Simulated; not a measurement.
Molecular dynamics of H$_{5}$NS$_{2}$Si$_{2}$

Input:

```yaml
crystal:
  periodic: [false, false, false]
  atoms:
    - { symbol: S, position_ang: [-0.77911, 2.114153, 1.65116] }
    - { symbol: S, position_ang: [-0.013234, 0.39342, 2.516873] }
    - { symbol: Si, position_ang: [-0.1826, -1.020851, 0.935046] }
    - { symbol: "N", position_ang: [0.897893, -0.600211, -0.342028] }
    - { symbol: Si, position_ang: [0.755617, -0.922178, -2.041098] }
    - { symbol: H, position_ang: [-2.029802, 1.971914, 2.093044] }
    - { symbol: H, position_ang: [-1.494114, -0.940976, 0.36213] }
    - { symbol: H, position_ang: [1.85513, -0.426713, -0.037773] }
    - { symbol: H, position_ang: [1.654408, -0.034021, -2.711819] }
    - { symbol: H, position_ang: [-0.581189, -0.585839, -2.422634] }
magnetization:
  spin_polarized: true
basis:
  gaussian: { orbitals: STO-3G }
hamiltonian:
  xc: hf
md:
  timestep: 2.5
  n_steps: 40
  ensemble: nve
  temperature: 3000.0
  initial_velocities: maxwell_boltzmann
  seed: 127078
```

Launched with:

```bash
$ dft run input.yaml --threads 1 --pin off --max-ram 2048MiB --backend cpu --events-out ev --progress --plain --runs-dir out
```

It starts from a relaxed structure.

Output, in part (one step line in 2, the closing report, with atoms numbered from 0):

```
md step     0: t =     0.00 fs  T =  3000.0 K  F+E_penalty+E_count = -38481.57001332 eV  E_kin = 3.102240 eV  conserved = -38478.46777335 eV  (131 SCF iters)
md step     2: t =     5.00 fs  T =  2434.0 K  F+E_penalty+E_count = -38480.65572566 eV  E_kin = 2.516901 eV  conserved = -38478.13882465 eV  (36 SCF iters)
md step     4: t =    10.00 fs  T = 78634.7 K  F+E_penalty+E_count = -38476.29703733 eV  E_kin = 81.314535 eV  conserved = -38394.98250240 eV  (66 SCF iters)
md step     6: t =    15.00 fs  T = 77823.1 K  F+E_penalty+E_count = -38475.41850694 eV  E_kin = 80.475322 eV  conserved = -38394.94318516 eV  (47 SCF iters)
md step     8: t =    20.00 fs  T = 77976.9 K  F+E_penalty+E_count = -38475.56862813 eV  E_kin = 80.634400 eV  conserved = -38394.93422840 eV  (42 SCF iters)
md step    10: t =    25.00 fs  T = 78770.5 K  F+E_penalty+E_count = -38476.44514358 eV  E_kin = 81.454984 eV  conserved = -38394.99015997 eV  (51 SCF iters)
md step    12: t =    30.00 fs  T = 78647.3 K  F+E_penalty+E_count = -38476.34215645 eV  E_kin = 81.327616 eV  conserved = -38395.01454074 eV  (53 SCF iters)
md step    14: t =    35.00 fs  T = 77734.5 K  F+E_penalty+E_count = -38475.34275604 eV  E_kin = 80.383666 eV  conserved = -38394.95909036 eV  (44 SCF iters)
md step    16: t =    40.00 fs  T = 77635.7 K  F+E_penalty+E_count = -38475.25829249 eV  E_kin = 80.281564 eV  conserved = -38394.97672886 eV  (44 SCF iters)
md step    18: t =    45.00 fs  T = 77795.1 K  F+E_penalty+E_count = -38475.45323385 eV  E_kin = 80.446346 eV  conserved = -38395.00688740 eV  (43 SCF iters)
md step    20: t =    50.00 fs  T = 77327.4 K  F+E_penalty+E_count = -38474.92887154 eV  E_kin = 79.962666 eV  conserved = -38394.96620536 eV  (43 SCF iters)
md step    22: t =    55.00 fs  T = 77463.2 K  F+E_penalty+E_count = -38475.08718852 eV  E_kin = 80.103187 eV  conserved = -38394.98400116 eV  (44 SCF iters)
md step    24: t =    60.00 fs  T = 77405.3 K  F+E_penalty+E_count = -38475.01431739 eV  E_kin = 80.043236 eV  conserved = -38394.97108134 eV  (47 SCF iters)
md step    26: t =    65.00 fs  T = 77681.5 K  F+E_penalty+E_count = -38475.29534954 eV  E_kin = 80.328885 eV  conserved = -38394.96646486 eV  (51 SCF iters)
md step    28: t =    70.00 fs  T = 77636.4 K  F+E_penalty+E_count = -38475.23906290 eV  E_kin = 80.282285 eV  conserved = -38394.95677809 eV  (41 SCF iters)
md step    30: t =    75.00 fs  T = 77612.6 K  F+E_penalty+E_count = -38475.20674293 eV  E_kin = 80.257588 eV  conserved = -38394.94915446 eV  (78 SCF iters)
md step    32: t =    80.00 fs  T = 77895.9 K  F+E_penalty+E_count = -38475.54483968 eV  E_kin = 80.550595 eV  conserved = -38394.99424445 eV  (70 SCF iters)
md step    34: t =    85.00 fs  T = 77689.4 K  F+E_penalty+E_count = -38475.32367558 eV  E_kin = 80.337052 eV  conserved = -38394.98662385 eV  (44 SCF iters)
md step    36: t =    90.00 fs  T = 77569.2 K  F+E_penalty+E_count = -38475.22481695 eV  E_kin = 80.212779 eV  conserved = -38395.01203797 eV  (40 SCF iters)
md step    38: t =    95.00 fs  T = 77520.3 K  F+E_penalty+E_count = -38475.15907889 eV  E_kin = 80.162160 eV  conserved = -38394.99691886 eV  (49 SCF iters)
md step    40: t =   100.00 fs  T = 77259.5 K  F+E_penalty+E_count = -38474.85962593 eV  E_kin = 79.892500 eV  conserved = -38394.96712584 eV  (552 SCF iters)
Total energy: -38474.85962593 eV, -1413.9250120564 hartree
Atom 0 at    -0.875712     2.304255     1.952245 Å, force     0.272575    -1.404224     0.240238 eV/Å
Atom 1 at    -0.158241     0.426354     1.295779 Å, force    -0.876491     0.364746     0.885370 eV/Å
Atom 2 at    -1.340402    -1.328582     1.551604 Å, force     1.092749    -0.335722    -0.387520 eV/Å
Atom 3 at    -1.816288     0.112741    -2.448990 Å, force     1.534458    -0.474046    -0.860051 eV/Å
Atom 4 at     0.039748    -0.265056    -2.446779 Å, force    -2.448546     0.926921     2.093986 eV/Å
Atom 5 at    -0.232069     2.197474     3.129366 Å, force    -0.323282     0.332171    -0.336377 eV/Å
Atom 6 at    -2.716530    -0.986712     1.800575 Å, force    -0.251532     1.190858     0.249268 eV/Å
Atom 7 at    99.541303   -26.086013    48.568780 Å, force    -0.000000     0.000000    -0.000000 eV/Å
Atom 8 at     0.337102    -1.605648    -2.533795 Å, force     0.124280    -1.683811    -1.596921 eV/Å
Atom 9 at     0.079352    -0.270346    -1.018085 Å, force     0.875788     1.083107    -0.287994 eV/Å
Dipole moment:     0.217783    -0.114485     0.025083 e Å
```

All steps were run. The conserved energy changed by up to 8400 meV per atom, so the integration failed: the time step of 2.5 fs is too long for the fastest motions that this run met, and the later frames carry no physical meaning.

Parted: Si3–N4 1.72 → 4.28 Å, N4–H8 1.02 → 116.46 Å. It ends as H + H2NSi + H2S2Si. Pairs count as bonded within 1.25 times the sum of covalent radii (0.12 Å more for H–H).

Last frame:

```xyz
10
Properties=species:S:1:pos:R:3
S -0.876 2.304 1.952
S -0.158 0.426 1.296
Si -1.340 -1.329 1.552
N -1.816 0.113 -2.449
Si 0.040 -0.265 -2.447
H -0.232 2.197 3.129
H -2.716 -0.987 1.801
H 99.541 -26.086 48.569
H 0.337 -1.606 -2.534
H 0.079 -0.270 -1.018
```

The run took 65 s on 1 thread of Arm Neoverse V2 (shared host), peak memory 0.14 GiB.
